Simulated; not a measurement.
PBE against PBE0 for C3H10Al2 (SMILES C[CH2][AlH][CH2][AlH2]), multiplicity 1. Each level is taken at its own relaxed geometries (where no basis is named, def2-TZVP; DFT functionals carry a dispersion term only where D3 is named).

The structure compared is the lowest at PBE0 among those that both levels reach and that pass the checks made (modes over 15 cm⁻¹, clear bonding, no singlet with degenerate open orbitals and, where defined, T1 under 0.022 for singlets or 0.03 for open shells and <S²> within 0.1 of the pure value). Its geometry at PBE0:

```xyz
15

C      2.0006     0.7336    -0.0236
C      1.6147    -0.6219    -0.6134
Al    -0.1619    -1.3247    -0.1648
C     -1.4247    -0.3028     0.9047
Al    -2.6386     0.8949    -0.0053
H      2.9943     1.0590    -0.3467
H      1.2961     1.5186    -0.3136
H      2.0120     0.7099     1.0698
H      2.3540    -1.3848    -0.3338
H      1.6734    -0.5880    -1.7110
H     -0.6004    -2.7532    -0.7215
H     -2.0287    -1.0283     1.4638
H     -0.8311     0.3065     1.5990
H     -2.1772     2.3781    -0.3502
H     -4.0825     0.4033    -0.4535
```
Charge 0, spin multiplicity 1.

| quantity | PBE | PBE0 | PBE − PBE0 |
|---|---|---|---|
| C[CH2][AlH][CH2][AlH2] (C1) above C[CH2][AlH][CH2][AlH2] (C1) [another conformation, C–Al–C–C torsions 175° against 3°] (kcal/mol) | 0.2 | 0.2 | 0.0 |
| mean Al–H bond (Å) | 1.601 | 1.592 | +0.010 |
| mean C–Al bond (Å) | 1.959 | 1.947 | +0.012 |
| mean C–C bond (Å) | 1.537 | 1.528 | +0.009 |
| mean C–H bond (Å) | 1.104 | 1.096 | +0.007 |
| highest mode (cm⁻¹) | 3030 | 3105 | -75 |
| harmonic zero-point energy (kcal/mol) | 67.00 | 68.95 | -1.95 |

Energy differences are electronic, without zero-point terms. The ab initio and DFT runs are restricted. Only some starts were tried; other isomers or loose complexes may lie lower. Modes are matched by rank, not by symmetry. 

PBE0 is itself an approximate functional, so these are differences between two approximations. Differences are taken before rounding.
Bonds are judged by distance (1.2 times the sum of covalent radii, 1.32 for bridging hydrogen, 1.5 where pieces are held stiffly; atoms across a flat four-ring of two O, N, S or halogen bridges, and doubly bridged s-block atoms, are not joined).
